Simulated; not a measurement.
Au2+, configuration [Xe] 4f14 5d9. Method: scalar-relativistic Kohn-Sham, r2SCAN, spin-polarised, spherical densities, finite nucleus; open shells are filled with parallel spins first (spin-orbit coupling, left out, can overturn this in heavy ions); meta-GGA in the generalised Kohn-Sham scheme; Fermi nuclear charge, rms radius 5.4371 fm; computed with a radial shooting solver on a logarithmic mesh with Libxc functionals.

Local quantities along the radius. ELF = 1/(1 + alpha^2) is the electron localisation function; alpha = (tau - tau_W)/tau_unif compares the Pauli kinetic energy density with that of the uniform gas (summed over spins); 4 pi r^2 rho is in e/bohr; s = |grad rho|/(2 (3 pi^2)^(1/3) rho^(4/3)) is the reduced gradient; -r V(r) is the screened charge that the Kohn-Sham potential of spin up presents (atomic units). tau is taken from the large components.

r (bohr),ELF,alpha,4 pi r^2 rho,s,-r V(r)
0.0007357,1.000,0.02155,6.545,1.061,78.69
0.0009734,0.999,0.02269,9.972,0.9108,78.57
0.001298,0.999,0.02456,15.17,0.7942,78.40
0.001732,0.999,0.02751,22.68,0.7090,78.18
0.002291,0.999,0.03200,32.78,0.6516,77.90
0.003056,0.998,0.03941,46.44,0.6152,77.51
0.004076,0.997,0.05195,63.18,0.5999,77.00
0.005393,0.995,0.07372,80.98,0.6046,76.36
0.007192,0.986,0.1172,97.65,0.6297,75.51
0.009517,0.959,0.2069,107.9,0.6722,74.45
0.01269,0.852,0.4171,108.7,0.7204,73.08
0.01693,0.572,0.8649,101.5,0.7157,71.23
0.0224,0.347,1.373,97.14,0.5624,69.08
0.02988,0.405,1.212,108.6,0.3344,66.43
0.03953,0.645,0.7413,133.9,0.2864,63.41
0.05272,0.740,0.5922,148.3,0.3860,59.58
0.07032,0.552,0.9012,131.4,0.4811,55.04
0.09304,0.346,1.375,115.0,0.3418,49.96
0.1241,0.569,0.8695,131.1,0.2114,44.55
0.1655,0.713,0.6346,131.0,0.3735,38.52
0.219,0.398,1.230,88.89,0.4988,32.20
0.2921,0.374,1.293,77.49,0.1746,25.97
0.3865,0.703,0.6492,89.59,0.2536,20.26
0.5154,0.609,0.8015,61.86,0.5040,14.89
0.6875,0.317,1.469,30.62,0.5474,10.64
0.9096,0.515,0.9710,21.80,0.3881,7.723
1.213,0.662,0.7137,15.34,0.5438,5.444
1.618,0.489,1.023,7.452,0.8422,3.954
2.141,0.231,1.825,2.624,1.342,3.029
2.856,0.058,4.046,0.5945,2.548,2.558
3.778,0.006,12.87,0.07738,6.013,2.311
5.039,0.000,76.66,0.003968,19.62,2.116

On this mesh the ELF has minima near r = 0.026, 0.093, 0.25, 0.69 bohr, which separate the shells, and maxima near 0.053 (0.74), 0.17 (0.71), 0.45 (0.71), 1.2 (0.66).

Run time: the calculation behind this took 0.31 s on one thread (processor not recorded).
